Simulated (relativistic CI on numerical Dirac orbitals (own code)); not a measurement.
# Slater and spin-orbit integrals, Mt61+

Calculated at this level of theory: Dirac-Coulomb-Breit CI, KLI orbitals optimised for each configuration, a model potential for QED, unscaled Slater integrals (own radial code, finite nucleus).

Slater integrals F^k, G^k are unscaled and averaged over j, outside the closed core [Ar] 3d10; ζ comes from projecting the Hamiltonian with its Breit term on Σ l·s of the shell.

- 4s2 4p6 4d10 4f2: F^2(4f,4f) = 463660, F^4(4f,4f) = 305150, F^6(4f,4f) = 224150, ζ(4f) = 90965 cm⁻¹; <r>(4f) = 0.2313, <r^2>(4f) = 0.06046 (bohr units).
- 4s2 4p6 4d9 4f3: ζ(4d) = 409420, F^2(4f,4f) = 463080, F^4(4f,4f) = 304750, F^6(4f,4f) = 223840, F^2(4d,4f) = 398660, F^4(4d,4f) = 258000, G^1(4d,4f) = 387350, G^3(4d,4f) = 273110, G^5(4d,4f) = 202490, ζ(4f) = 90473 cm⁻¹; <r>(4d) = 0.2521, <r^2>(4d) = 0.07291, <r>(4f) = 0.2315, <r^2>(4f) = 0.06059 (bohr units).
- 4s2 4p5 4d10 4f3: ζ(4p) = 3.8826e+06, F^2(4f,4f) = 463100, F^4(4f,4f) = 304750, F^6(4f,4f) = 223850, F^2(4p,4f) = 407950, G^2(4p,4f) = 315020, G^4(4p,4f) = 233100, ζ(4f) = 90264 cm⁻¹; <r>(4p) = 0.2475, <r^2>(4p) = 0.06996, <r>(4f) = 0.2315, <r^2>(4f) = 0.06059 (bohr units).

Averages of the first 10 configurations, taken without configuration mixing, which lowers the lowest level and can move excited configurations by several eV; other configurations of the list can lie among them:

```json
{"Configuration": "4s2 4p6 4d10 4f2", "Parity": "even", "States": "91", "Average energy above the lowest level (eV)": "50.6"}
{"Configuration": "4s2 4p6 4d9 4f3", "Parity": "odd", "States": "3640", "Average energy above the lowest level (eV)": "518.1"}
{"Configuration": "4s2 4p5 4d10 4f3", "Parity": "even", "States": "2184", "Average energy above the lowest level (eV)": "1185.0"}
{"Configuration": "4s2 4p6 4d10 4f 5s", "Parity": "odd", "States": "28", "Average energy above the lowest level (eV)": "764.2"}
{"Configuration": "4s2 4p6 4d10 4f 5p", "Parity": "even", "States": "84", "Average energy above the lowest level (eV)": "1071.2"}
{"Configuration": "4s2 4p6 4d10 5s2", "Parity": "even", "States": "1", "Average energy above the lowest level (eV)": "1497.6"}
{"Configuration": "4s 4p6 4d10 4f3", "Parity": "odd", "States": "728", "Average energy above the lowest level (eV)": "1897.4"}
{"Configuration": "4s2 4p6 4d9 4f2 5s", "Parity": "even", "States": "1820", "Average energy above the lowest level (eV)": "1226.2"}
{"Configuration": "4s2 4p6 4d10 5s 5p", "Parity": "odd", "States": "12", "Average energy above the lowest level (eV)": "1799.8"}
{"Configuration": "4s2 4p6 4d10 4f 5d", "Parity": "odd", "States": "140", "Average energy above the lowest level (eV)": "1363.1"}
```

Run time: the run behind this took 1.9 s (wall time) on one thread (processor not recorded).
